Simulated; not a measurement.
The numbers below are computed, except where a source is named.
Species: neutral gold. Configuration: [Xe] 4f14 5d10 6s1.

Level of theory: scalar-relativistic Kohn-Sham, revPBE, spin-polarised, spherical densities, point nucleus; open shells are filled with parallel spins first (spin-orbit coupling, left out, can overturn this in heavy ions) (a radial shooting solver on a logarithmic mesh with Libxc functionals).

Energy parts (eV):
total: -517350.19
kinetic: 579022.75
electron-nucleus: -1287501.01
Hartree: 200997.35
exchange-correlation: -9869.28

Orbitals (lengths in bohr, moments of r in powers of bohr; <r^-3> diverges for s and p1/2; r(90%) holds 90 % of the orbital's charge):
[
 {"orbital": "1s up", "occ.": "1", "eigenvalue (eV)": "-80790.38", "<r^-3>": "-", "<r^4>": "4.241e-07", "<1/r>": "95.83", "r(90%)": "0.0308"},
 {"orbital": "1s down", "occ.": "1", "eigenvalue (eV)": "-80790.37", "<r^-3>": "-", "<r^4>": "4.241e-07", "<1/r>": "95.83", "r(90%)": "0.0308"},
 {"orbital": "2s up", "occ.": "1", "eigenvalue (eV)": "-14254.25", "<r^-3>": "-", "<r^4>": "0.00006218", "<1/r>": "22.46", "r(90%)": "0.110"},
 {"orbital": "2s down", "occ.": "1", "eigenvalue (eV)": "-14254.25", "<r^-3>": "-", "<r^4>": "0.00006218", "<1/r>": "22.46", "r(90%)": "0.110"},
 {"orbital": "2p up", "occ.": "3", "eigenvalue (eV)": "-12320.04", "<r^-3>": "25490", "<r^4>": "0.00005052", "<1/r>": "19.97", "r(90%)": "0.105"},
 {"orbital": "2p down", "occ.": "3", "eigenvalue (eV)": "-12320.04", "<r^-3>": "25490", "<r^4>": "0.00005052", "<1/r>": "19.97", "r(90%)": "0.105"},
 {"orbital": "3s up", "occ.": "1", "eigenvalue (eV)": "-3364.302", "<r^-3>": "-", "<r^4>": "0.002248", "<1/r>": "8.327", "r(90%)": "0.270"},
 {"orbital": "3s down", "occ.": "1", "eigenvalue (eV)": "-3364.296", "<r^-3>": "-", "<r^4>": "0.002248", "<1/r>": "8.327", "r(90%)": "0.270"},
 {"orbital": "3p up", "occ.": "3", "eigenvalue (eV)": "-2803.414", "<r^-3>": "5831", "<r^4>": "0.002474", "<1/r>": "7.592", "r(90%)": "0.277"},
 {"orbital": "3p down", "occ.": "3", "eigenvalue (eV)": "-2803.408", "<r^-3>": "5831", "<r^4>": "0.002474", "<1/r>": "7.592", "r(90%)": "0.277"},
 {"orbital": "3d up", "occ.": "5", "eigenvalue (eV)": "-2205.144", "<r^-3>": "724.0", "<r^4>": "0.001902", "<1/r>": "7.145", "r(90%)": "0.260"},
 {"orbital": "3d down", "occ.": "5", "eigenvalue (eV)": "-2205.141", "<r^-3>": "724.0", "<r^4>": "0.001902", "<1/r>": "7.145", "r(90%)": "0.260"},
 {"orbital": "4s up", "occ.": "1", "eigenvalue (eV)": "-730.1883", "<r^-3>": "-", "<r^4>": "0.05041", "<1/r>": "3.568", "r(90%)": "0.583"},
 {"orbital": "4s down", "occ.": "1", "eigenvalue (eV)": "-730.1803", "<r^-3>": "-", "<r^4>": "0.05041", "<1/r>": "3.568", "r(90%)": "0.583"},
 {"orbital": "4p up", "occ.": "3", "eigenvalue (eV)": "-546.3258", "<r^-3>": "1403", "<r^4>": "0.06749", "<1/r>": "3.220", "r(90%)": "0.628"},
 {"orbital": "4p down", "occ.": "3", "eigenvalue (eV)": "-546.3152", "<r^-3>": "1403", "<r^4>": "0.06748", "<1/r>": "3.221", "r(90%)": "0.628"},
 {"orbital": "4d up", "occ.": "5", "eigenvalue (eV)": "-325.7925", "<r^-3>": "152.3", "<r^4>": "0.09348", "<1/r>": "2.886", "r(90%)": "0.684"},
 {"orbital": "4d down", "occ.": "5", "eigenvalue (eV)": "-325.7792", "<r^-3>": "152.3", "<r^4>": "0.09348", "<1/r>": "2.886", "r(90%)": "0.684"},
 {"orbital": "4f up", "occ.": "7", "eigenvalue (eV)": "-80.9862", "<r^-3>": "29.38", "<r^4>": "0.1876", "<1/r>": "2.462", "r(90%)": "0.801"},
 {"orbital": "4f down", "occ.": "7", "eigenvalue (eV)": "-80.9725", "<r^-3>": "29.38", "<r^4>": "0.1875", "<1/r>": "2.462", "r(90%)": "0.801"},
 {"orbital": "5s up", "occ.": "1", "eigenvalue (eV)": "-108.2248", "<r^-3>": "-", "<r^4>": "1.357", "<1/r>": "1.460", "r(90%)": "1.33"},
 {"orbital": "5s down", "occ.": "1", "eigenvalue (eV)": "-108.2316", "<r^-3>": "-", "<r^4>": "1.355", "<1/r>": "1.460", "r(90%)": "1.33"},
 {"orbital": "5p up", "occ.": "3", "eigenvalue (eV)": "-59.6693", "<r^-3>": "235.3", "<r^4>": "2.607", "<1/r>": "1.235", "r(90%)": "1.56"},
 {"orbital": "5p down", "occ.": "3", "eigenvalue (eV)": "-59.6599", "<r^-3>": "235.6", "<r^4>": "2.583", "<1/r>": "1.236", "r(90%)": "1.56"},
 {"orbital": "5d up", "occ.": "5", "eigenvalue (eV)": "-6.9193", "<r^-3>": "12.78", "<r^4>": "22.24", "<1/r>": "0.8209", "r(90%)": "2.60"},
 {"orbital": "5d down", "occ.": "5", "eigenvalue (eV)": "-6.6264", "<r^-3>": "13.13", "<r^4>": "20.80", "<1/r>": "0.8314", "r(90%)": "2.54"},
 {"orbital": "6s up", "occ.": "1", "eigenvalue (eV)": "-5.9996", "<r^-3>": "-", "<r^4>": "152.2", "<1/r>": "0.4456", "r(90%)": "4.32"},
 {"orbital": "6s down", "occ.": "0", "eigenvalue (eV)": "-5.2340", "<r^-3>": "-", "<r^4>": "164.8", "<1/r>": "0.4427", "r(90%)": "4.41"}
]

The highest occupied level is 6s up at -6.000 eV. Summed over all electrons, <r^2> = 59.95 bohr^2, which gives a Langevin (diamagnetic) susceptibility term of -47.5 x 10^-6 cm^3/mol. The density falls to 0.001 e/bohr^3 at r = 4.27 bohr.

Timing: the calculation behind this took 0.32 s of wall time on one thread (processor not recorded).
